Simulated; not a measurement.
Geometry (Å), basis def2-QZVPPD:
```xyz
2

K      0.00000     0.00000    -1.98623
K      0.00000     0.00000     1.98623
```

Output of a run of the program:

```
Functional definition: HF
integrals: 0.06 GiB planned
320 factors; integrals over basis functions are off by at most 6.8e-1 eV
398 factors; integrals over basis functions are off by at most 6.6e-1 eV
mean field: 0.26 GiB planned
mean field evaluation 1: about -32608.0113 eV, gradient 2.9e0 eV
mean field evaluation 2: about -32608.0536 eV, gradient 9.6e-1 eV
mean field evaluation 4: about -32608.0643 eV, gradient 5.4e-2 eV
mean field -32608.06430620 eV, -1198.3242607132 hartree, gradient 2.4e-6 eV, S^2 0.000000; 0 other end points of the search recorded, 0 dependent functions left out; unrestricted orbitals would lower it
mean field evaluation 8: about -32608.0870 eV, gradient 2.1e0 eV
18 core orbitals not correlated
reference -32608.06430620 eV, -1198.3242607132 hartree; 1, 1 occupied and 121, 121 virtual orbitals, 398 factors
second order -0.45095677 eV of doubles, -0.00000000 eV of singles
Total energy: -32608.51526297 eV, -1198.3408330687 hartree
```

**Question.** Write an input that produces this run.

**Answer.** This is not unique; one that fits is 
Input:
```yaml
crystal:
  periodic: [false, false, false]
  atoms:
    - {symbol: K, position_ang: [-0.00000000, -0.00000000, -1.98622517]}
    - {symbol: K, position_ang: [0.00000000, 0.00000000, 1.98622517]}
basis:
  gaussian:
    orbitals: def2-QZVPPD.json
    fitting: {mean_field: def2-universal-jkfit, correlation: def2-QZVPPD-RIFIT.json}
magnetization: {spin_polarized: false}
correlation: {method: mp2, electrons: outside_noble_gas}
```
A basis named .json is the Basis Set Exchange file of that set.
